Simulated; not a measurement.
Values are calculated unless marked as measured or tabulated.
Task: These are the eigenvalues of the occupied orbitals of an atom or ion with whole-number occupations (eV). Level of theory: scalar-relativistic Kohn-Sham, LDA (Slater exchange, VWN5 correlation), spin-polarised, spherical densities, finite nucleus; Fermi nuclear charge, rms radius of each element as measured or else 0.836 A^(1/3) + 0.57 fm (a radial shooting solver on a logarithmic mesh with Libxc functionals).

| orbital | eigenvalue |
|---|---|
| 1s down | -104901.0 |
| 1s up | -104901.0 |
| 2s up | -19969.31 |
| 2s down | -19969.24 |
| 2p up | -16976.32 |
| 2p down | -16976.26 |
| 3s up | -5567.740 |
| 3s down | -5566.598 |
| 3p up | -4725.699 |
| 3p down | -4724.518 |
| 3d up | -3943.875 |
| 3d down | -3942.940 |
| 4s up | -1955.920 |
| 4s down | -1954.250 |
| 4p up | -1675.614 |
| 4p down | -1674.037 |
| 4d up | -1377.309 |
| 4d down | -1375.767 |
| 4f up | -1057.456 |
| 4f down | -1055.762 |

Which element is it, and in what charge state? The configuration may be excited. Open shells, if any, are filled with parallel spins first.

Result: Z = 88, radium, charge +29: Ra29+ in [Kr] 4d10 4f13. The list shows which subshells hold electrons but not how many an open one holds; the 1s level, -3855 hartree, gives Z - s = 87.8 by -(Z - s)^2/2, which with screening and relativity narrows Z to a few neighbours, and the depths of the outer levels then fix element, charge and occupations together.

Timing: the calculation behind this needed 0.22 s (wall time) on one thread (processor not recorded).
